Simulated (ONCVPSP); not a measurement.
**Scattering properties, ONCV potential for Hf (Z = 72)**

```
Element                 : Hf (Z = 72)
Generator               : ONCVPSP 4.0.1
Type                    : optimised norm-conserving Vanderbilt (ONCV)
Functional              : revPBE
Relativity              : scalar-relativistic
Frozen core             : [Xe] 4f14
Valence charge          : 4
Reference configuration : 5d2 6s2
Partial waves           : 6s: rc 3.15 bohr, ncon 5, nbas 10, qcut 2.4 1/bohr, 2 projectors, debl 3.3 Ha; p scattering state at 0.03 Ha: rc 3.30 bohr, ncon 4, nbas 9, qcut 2.5 1/bohr, 3 projectors, debl 2.3 Ha; 5d: rc 2.45 bohr, ncon 4, nbas 8, qcut 7.5 1/bohr, 2 projectors, debl 1.8 Ha
Local potential         : polynomial inside 1.60 bohr (lpopt 5, dvloc0 0 Ha)
Core correction         : none
```

In the p channel the program set the typed energies aside and used 0.050, 2.350, 4.650 Ha.

The phase is arctan(r·R′/R) of the radial function R(r), unwrapped; energies in Ha, scanned from -2 to 5 Ha. A pole is an energy at which the radial function vanishes at the test radius. The pseudo phase is shifted by a multiple of π to meet the all-electron one at the reference energy, and phase errors are pseudo minus all-electron; the curves can meet again beyond the range given. Levels narrower than the energy grid can be missing from the lists of poles.

```json
{"channel": "s", "radius (bohr)": "3.20", "reference energy (Ha)": "-0.19", "poles, all-electron": "0.48, 3.47", "poles, pseudo": "0.29, 0.54, 3.46, 4.88", "unbroken range about the reference energy with phases within 0.05 rad": "below 0.3", "phase error 1 Ha above the reference energy (rad)": "-3.132"}
{"channel": "p", "radius (bohr)": "3.36", "reference energy (Ha)": "0.05", "poles, all-electron": "-1.30, 0.88, 3.70", "poles, pseudo": "0.87, 3.30, 3.72", "unbroken range about the reference energy with phases within 0.05 rad": "-1.2 to 3.3", "phase error 1 Ha above the reference energy (rad)": "-0.004"}
{"channel": "d", "radius (bohr)": "2.49", "reference energy (Ha)": "-0.10", "poles, all-electron": "0.41, 4.18", "poles, pseudo": "0.41, 4.16", "unbroken range about the reference energy with phases within 0.05 rad": "the whole range", "phase error 1 Ha above the reference energy (rad)": "-0.000"}
```

Note: no bound ghost flagged; GHOST(+) flagged for s at 8.6 eV, p at 90.7 eV.

Phases in the s channel:

```
E (Ha)  all-electron   pseudo
 -1.98         1.361    1.358
 -1.62         1.324    1.322
 -1.26         1.263    1.260
 -0.90         1.133    1.128
 -0.54         0.660    0.650
 -0.18        -0.964   -0.964
  0.18        -1.436   -1.452
  0.54        -1.591   -4.714
  0.90        -1.709   -4.843
  1.26        -1.909   -5.053
  1.62        -2.928   -6.188
  1.98        -4.306   -7.473
  2.34        -4.534   -7.681
  2.70        -4.620   -7.763
  3.06        -4.670   -7.812
  3.42        -4.707   -7.850
  3.78        -4.742   -7.893
  4.14        -4.780   -8.005
  4.50        -4.835  -10.860
  4.86        -4.944  -10.993
```

The ONCVPSP run behind this took 6.9 s on one thread (processor not recorded).
